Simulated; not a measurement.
The uranium ion U4+, 88 electrons, occupied as [Rn] 5f2. Calculated with a radial shooting solver on a logarithmic mesh with Libxc functionals: Dirac Kohn-Sham, PBE, spin-unpolarised, spherical densities, finite nucleus; open shells fill j = l - 1/2 first; Fermi nuclear charge, rms radius 5.8571 fm.

Normalised radial functions P(r) = r R(r) (large component), r in bohr:

r            5p3/2    5f5/2    5f7/2
0.0007313   0.0017   0.0000   0.0000
0.0008446   0.0022   0.0000   0.0000
0.0009754   0.0029   0.0000   0.0000
0.001136    0.0038   0.0000   0.0000
0.001311    0.0049   0.0000   0.0000
0.001515    0.0064   0.0000   0.0000
0.001763    0.0084   0.0000   0.0000
0.002036    0.0109   0.0000   0.0000
0.002352    0.0141   0.0000   0.0000
0.002738    0.0184   0.0000   0.0000
0.003162    0.0237   0.0000   0.0000
0.003651    0.0303   0.0000   0.0000
0.004251    0.0392   0.0000   0.0000
0.004909    0.0499   0.0000   0.0000
0.00567     0.0630   0.0000   0.0000
0.0066      0.0803   0.0000   0.0000
0.007623    0.1002   0.0001   0.0000
0.008803    0.1240   0.0001   0.0001
0.01025     0.1538   0.0002   0.0001
0.01184     0.1864   0.0003   0.0002
0.01367     0.2229   0.0004   0.0003
0.01591     0.2647   0.0007   0.0006
0.01838     0.3053   0.0012   0.0010
0.02122     0.3439   0.0019   0.0016
0.02471     0.3776   0.0032   0.0027
0.02853     0.3970   0.0052   0.0044
0.03295     0.3969   0.0082   0.0072
0.03836     0.3672   0.0132   0.0117
0.04431     0.3038   0.0204   0.0183
0.05117     0.2017   0.0310   0.0282
0.05957     0.0534   0.0475   0.0435
0.06879    -0.1157   0.0695   0.0644
0.07945    -0.2923   0.0995   0.0929
0.09249    -0.4534   0.1412   0.1329
0.1068     -0.5427   0.1907   0.1808
0.1234     -0.5333   0.2489   0.2376
0.1436     -0.3915   0.3160   0.3038
0.1659     -0.1374   0.3782   0.3661
0.1915      0.1907   0.4294   0.4186
0.223       0.5318   0.4583   0.4505
0.2575      0.7496   0.4486   0.4454
0.2974      0.7785   0.3920   0.3947
0.3462      0.5607   0.2754   0.2852
0.3999      0.1478   0.1135   0.1300
0.4618     -0.3726  -0.0874  -0.0651
0.5376     -0.8969  -0.3208  -0.2944
0.6209     -1.2445  -0.5368  -0.5093
0.717      -1.3745  -0.7217  -0.6960
0.8347     -1.2774  -0.8596  -0.8386
0.964      -1.0312  -0.9236  -0.9093
1.113      -0.7293  -0.9227  -0.9159
1.296      -0.4387  -0.8613  -0.8623
1.497      -0.2356  -0.7605  -0.7678
1.729      -0.1092  -0.6338  -0.6454
2.012      -0.0406  -0.4889  -0.5029
2.324      -0.0132  -0.3566  -0.3706
2.684      -0.0035  -0.2414  -0.2538
3.125      -0.0007  -0.1461  -0.1557
3.609      -0.0001  -0.0819  -0.0885
4.168      0.0000  -0.0405  -0.0445
4.852      0.0000  -0.0165  -0.0184
5.603      0.0000  -0.0059  -0.0068

5p3/2: eigenvalue -231.21 eV, 3 radial nodes at r = 0.0625, 0.177, 0.417 bohr, <r> = 0.773 bohr, 90 % of the charge inside 1.10 bohr. 5f5/2: eigenvalue -39.970 eV, 1 radial node at r = 0.435 bohr, <r> = 1.32 bohr, 90 % of the charge inside 2.07 bohr. 5f7/2 (empty): eigenvalue -38.997 eV, 1 radial node at r = 0.441 bohr, <r> = 1.34 bohr, 90 % of the charge inside 2.11 bohr.

Cost: the run behind this needed 0.22 s of wall time on one thread (processor not recorded).
